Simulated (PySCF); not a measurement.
C₆H₈N₂.
Structure used (GFN2-xTB), in Å, numbered top down from 1:
```
atom  x, y, z in Å
C1     3.9146    0.5029   -0.3976
C2     2.7922    0.3229   -1.0877
N3     1.5885    0.1904   -0.4437
C4     0.5254    0.0207   -1.1228
C5    -0.7274   -0.1188   -0.5040
C6    -1.8368   -0.2460   -0.0462
C7    -3.0979   -0.3829    0.6639
N8    -2.9768   -0.3019    2.1126
H9     4.8676    0.6097   -0.8844
H10    3.8933    0.5457    0.6770
H11    2.8005    0.2782   -2.1817
H12    0.5142   -0.0277   -2.2252
H13   -3.7834    0.4064    0.3341
H14   -3.5482   -1.3501    0.4126
H15   -2.5744    0.5903    2.3815
H16   -2.3589   -1.0309    2.4545
```

Computed with TDDFT wB97X-D/def2-SVPD, vertical, gas phase, core orbitals frozen in the response in PySCF.

Ground-to-excited transition dipoles (e·a0, same axes as the geometry; the sign carries no meaning), for the states with f of 0.002 or more among the lowest 8:

```tsv
state	E (hartree)	μx	μy	μz
S3	0.1805	2.574	0.337	-0.114
S6	0.2334	0.843	0.117	0.116
S7	0.2498	0.513	0.045	-0.497
S8	0.2614	0.042	-0.350	0.015
```

Q: Work out the oscillator strengths.

A: f = (2/3) ΔE |μ|² with ΔE in hartree (27.2114 eV).

| state | \|μ\|² (au) | \|μ\| (D) | f |
| --- | --- | --- | --- |
| S3 | 6.750 | 6.60 | 0.812 |
| S6 | 0.738 | 2.18 | 0.115 |
| S7 | 0.512 | 1.82 | 0.085 |
| S8 | 0.124 | 0.90 | 0.022 |

Q: Label these states by symmetry in Cs.

A: Polarised normal to the mirror plane, so A″: S8. Polarised in the mirror plane, so A′: S3, S6 and S7.

Q: What angle do the transition dipoles of S3 and S6 make?

A: |cos θ| = |μa·μb| / (|μa| |μb|) = 0.98, so θ ≈ 10° (taken between 0 and 90°, since the signs are arbitrary).

Q: How is the summed strength of these states shared among x, y and z?

A: (2/3) Σ ΔE μα² gives 0.952 for x, 0.037 for y and 0.045 for z, 1.034 in all.

Q: What peak molar absorption coefficient would the strongest computed level give as a lone Gaussian band 0.3 eV wide at half height?

A: ε(max) = 2.175×10⁸ f / FWHM, with the width in cm⁻¹. S3: 2.175×10⁸ × 0.8124 / 2420 ≈ 73000 L mol⁻¹ cm⁻¹.

One conformer stands for the species.

Timing: the TDDFT wB97X-D/def2-SVPD run behind this (16 atoms in its input) took 57 s (wall time) on one thread of Arm Neoverse V1, with a peak memory of 0.97 GiB. The host was shared with other jobs.
